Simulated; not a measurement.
Molecular dynamics of CH9AlO2

The input (input.yaml):

```yaml
crystal:
  periodic: [false, false, false]
  atoms:
    - { symbol: Al, position_ang: [0.068, -1.3272, 0.5679] }
    - { symbol: C, position_ang: [1.0571, 0.7237, 0.8124] }
    - { symbol: H, position_ang: [1.0544, -2.4049, 0.0729] }
    - { symbol: H, position_ang: [-0.7518, -1.626, 1.8392] }
    - { symbol: H, position_ang: [-0.9904, 0.2356, -1.3253] }
    - { symbol: O, position_ang: [-1.3913, -0.9313, -0.9976] }
    - { symbol: H, position_ang: [0.2892, 0.9833, -0.3259] }
    - { symbol: O, position_ang: [-0.4063, 1.3673, -1.3344] }
    - { symbol: H, position_ang: [0.5649, 0.6125, 1.7929] }
    - { symbol: H, position_ang: [1.9176, 0.034, 0.8041] }
    - { symbol: H, position_ang: [1.4926, 1.7233, 0.8086] }
    - { symbol: H, position_ang: [-1.848, -1.3873, -1.6969] }
    - { symbol: H, position_ang: [-1.0562, 1.9971, -1.0178] }
magnetization:
  spin_polarized: true
basis:
  gaussian: { orbitals: "6-31G" }
hamiltonian:
  xc: pbe0
  dispersion: d4
md:
  timestep: 0.5
  n_steps: 150
  ensemble: nve
  temperature: 100.0
  initial_velocities: maxwell_boltzmann
  seed: 368089
```

Launched with:

```bash
$ dft run input.yaml --threads 1 --pin off --max-ram 2048MiB --backend cpu --events-out ev --progress --plain --runs-dir out
```

It starts from a rough guess of a transition structure, not a stationary point.

Output, in part (step lines, the closing report, with atoms numbered from 0):

```
md step     0: t =     0.00 fs  T =   100.0 K  F+E_penalty+E_count = -11862.37814026 eV  E_kin = 0.142186 eV  conserved = -11862.23595426 eV  (25 SCF iters)
md step     1: t =     0.50 fs  T =   118.7 K  F+E_penalty+E_count = -11862.40486256 eV  E_kin = 0.168775 eV  conserved = -11862.23608741 eV  (25 SCF iters)
md step     2: t =     1.00 fs  T =   141.3 K  F+E_penalty+E_count = -11862.43708769 eV  E_kin = 0.200849 eV  conserved = -11862.23623905 eV  (30 SCF iters)
md step     3: t =     1.50 fs  T =   166.0 K  F+E_penalty+E_count = -11862.47241044 eV  E_kin = 0.236039 eV  conserved = -11862.23637160 eV  (30 SCF iters)
md step     4: t =     2.00 fs  T =   191.5 K  F+E_penalty+E_count = -11862.50868584 eV  E_kin = 0.272224 eV  conserved = -11862.23646186 eV  (30 SCF iters)
md step     5: t =     2.50 fs  T =   216.5 K  F+E_penalty+E_count = -11862.54440430 eV  E_kin = 0.307898 eV  conserved = -11862.23650669 eV  (30 SCF iters)
md step     6: t =     3.00 fs  T =   240.7 K  F+E_penalty+E_count = -11862.57876301 eV  E_kin = 0.342246 eV  conserved = -11862.23651654 eV  (29 SCF iters)
md step     7: t =     3.50 fs  T =   263.7 K  F+E_penalty+E_count = -11862.61151576 eV  E_kin = 0.375010 eV  conserved = -11862.23650558 eV  (29 SCF iters)
[... lines left out ...]
Total energy: -11863.31791632 eV, -435.9688921790 hartree
Atom 0 at    -0.181228    -1.553631     0.417288 Å, force     3.024210    -0.884505     4.405930 eV/Å
Atom 1 at     1.513362     1.035816     1.181261 Å, force    -2.573004    -0.403604    -1.339585 eV/Å
Atom 2 at     1.134278    -2.458422     0.108112 Å, force    -0.211320     0.055919    -0.043478 eV/Å
Atom 3 at    -0.556475    -1.105724     1.954528 Å, force    -0.009357    -0.210314    -0.564095 eV/Å
Atom 4 at    -0.666672     0.740127    -1.645411 Å, force    -0.356245    -4.121121     0.132089 eV/Å
Atom 5 at    -1.189600    -1.151421    -0.768237 Å, force    -2.954388     0.184464    -4.546051 eV/Å
Atom 6 at     0.979491     1.541026     0.299422 Å, force     1.089250    -0.304018     1.135352 eV/Å
Atom 7 at    -0.659431     1.647696    -1.636793 Å, force    -0.745220     4.602662    -0.172445 eV/Å
Atom 8 at     0.805111     1.081447     2.024142 Å, force     0.494369     0.240476     0.002939 eV/Å
Atom 9 at     1.562209    -0.039691     0.917689 Å, force     0.499230     0.203648     0.086355 eV/Å
Atom 10 at     2.489737     1.401301     1.414060 Å, force     0.591574     0.396741     0.026166 eV/Å
Atom 11 at    -1.450042    -1.625583    -1.585966 Å, force     0.074883     0.816118     0.657240 eV/Å
Atom 12 at    -1.574500     2.018335    -1.739382 Å, force     1.076019    -0.576465     0.219584 eV/Å
Dipole moment:    -0.364833    -0.431211    -0.269248 e Å
```

The steps, from the saved trajectory:

```
time (fs)  T (K)  potential energy less start (eV)  conserved less start (meV/atom)
      0.0    100                             0.000                             0.00
      2.5    217                            -0.166                            -0.04
      5.0    327                            -0.324                            -0.04
      7.5    439                            -0.483                             0.00
     10.0    642                            -0.771                            -0.10
     12.5    684                            -0.830                            -0.03
     15.0    820                            -1.027                            -0.24
     17.5    741                            -0.912                            -0.04
     20.0    668                            -0.808                            -0.05
     22.5    596                            -0.709                            -0.34
     25.0    346                            -0.350                            -0.02
     27.5    459                            -0.511                            -0.08
     30.0    633                            -0.758                            -0.02
     32.5    936                            -1.193                            -0.32
     35.0    914                            -1.159                            -0.07
     37.5    904                            -1.144                            -0.14
     40.0    728                            -0.894                            -0.01
     42.5    709                            -0.869                            -0.18
     45.0    570                            -0.667                             0.10
     47.5    671                            -0.815                            -0.24
     50.0    566                            -0.662                             0.03
     52.5    732                            -0.899                            -0.11
     55.0    823                            -1.031                            -0.16
     57.5    889                            -1.125                            -0.25
     60.0    767                            -0.948                             0.03
     62.5    844                            -1.060                            -0.19
     65.0    709                            -0.865                             0.06
     67.5    756                            -0.937                            -0.30
     70.0    603                            -0.713                             0.08
     72.5    800                            -1.000                            -0.31
     75.0    762                            -0.940                             0.12
```

All steps were run. The conserved energy stayed within 0.36 meV per atom of its start (net change 0.12 meV per atom), so the integration is sound. The system heated up, since it started high on the potential surface and ran downhill. A run of 0.075 ps of so small a system gives no equilibrium averages. The orbitals stay closed-shell, which can raise the energy where a bond breaks towards radicals; this wasn't checked here. Limits of this set-up: no polarisation functions.

The step under study would form Al1–O6, H5–O8, C2–H7 and break Al1–C2, H5–O6, H7–O8. These pairs go: Al1–O6 2.18 → 1.61 Å, H5–O8 1.27 → 0.91 Å, C2–H7 1.40 → 1.15 Å, Al1–C2 2.29 → 3.19 Å, H5–O6 1.28 → 2.15 Å, H7–O8 1.28 → 2.54 Å. In the last frame they stand as after the step (other bonds may differ from the relaxed reactants and products). It ends as AlH3O + CH4 + H2O. Pairs count as bonded within 1.25 times the sum of covalent radii (0.12 Å more for H–H).

Last frame:

```xyz
13
Properties=species:S:1:pos:R:3
Al -0.181 -1.554 0.417
C 1.513 1.036 1.181
H 1.134 -2.458 0.108
H -0.556 -1.106 1.954
H -0.667 0.740 -1.645
O -1.190 -1.151 -0.768
H 0.980 1.541 0.299
O -0.659 1.648 -1.637
H 0.805 1.081 2.024
H 1.562 -0.040 0.918
H 2.490 1.401 1.414
H -1.450 -1.626 -1.586
H -1.575 2.018 -1.739
```

Run time: 10 min on 1 thread of Arm Neoverse V2, on a shared host, peak memory 0.17 GiB.
